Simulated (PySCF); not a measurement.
Highest harmonic wavenumber (cm⁻¹) of eight boron compounds: PBE-D3(BJ) beside B3LYP-D3(BJ), computed with PySCF for isolated molecules in the bases named; differences from unrounded values. The eight are the first of their class met in an unordered collection, after screening for sound electronic states; none was chosen by its value. Each level has its own optimised geometry.

| molecule | basis | B3LYP-D3(BJ) | PBE-D3(BJ) | difference |
|---|---|---|---|---|
| B(vinyl)(OH)2 (C2H5BO2), SMILES C=CB(O)O | def2-SVP | 3873 | 3762 | -110 |
| C₃H₆BFO, SMILES C=CCB(F)O | def2-SVP | 3774 | 3612 | -162 |
| BFH₂Se₂, SMILES FB([SeH])[SeH] | def2-SVP | 2418 | 2366 | -52 |
| B(H)(Cl)2(MeCN) (C₂H₄BCl₂N), SMILES CC#N.ClBCl (of its parts, which are bonded in the computed structure), neutral, multiplicity 1 | def2-SVP | 3146 | 3085 | -62 |
| B(CCH)(Me)2 (C4H7B), SMILES C#CB(C)C | def2-SVP | 3459 | 3393 | -66 |
| B(Br)(Me)(NH2) (CH₅BBrN), SMILES CB(Br)N | def2-SVP | 3689 | … | … |
| B(H)2(OH)(MeCN) (C2H6BNO), SMILES BO.CC#N (of its parts, which are bonded in the computed structure), neutral, multiplicity 1 | def2-SVP | 3873 | … | … |
| B(Br)2(Me) (CH3BBr2), SMILES CB(Br)Br | def2-SVP | 3143 | … | … |

Q: Fill in the missing entries. (Estimate from the structure and the level; the computed values follow.)

A: 
- B(H)2(OH)(MeCN) (C2H6BNO), SMILES BO.CC#N (of its parts, which are bonded in the computed structure), neutral, multiplicity 1, PBE-D3(BJ): 3767
- B(H)2(OH)(MeCN) (C2H6BNO), SMILES BO.CC#N (of its parts, which are bonded in the computed structure), neutral, multiplicity 1, difference: -106
- B(Br)2(Me) (CH3BBr2), SMILES CB(Br)Br, PBE-D3(BJ): 3094
- B(Br)2(Me) (CH3BBr2), SMILES CB(Br)Br, difference: -49
- B(Br)(Me)(NH2) (CH₅BBrN), SMILES CB(Br)N, PBE-D3(BJ): 3616
- B(Br)(Me)(NH2) (CH₅BBrN), SMILES CB(Br)N, difference: -73

PBE-D3(BJ) lies below B3LYP-D3(BJ) in 8 and above it in 0 of the eight; the mean signed difference is -85 and the largest -162 cm⁻¹.
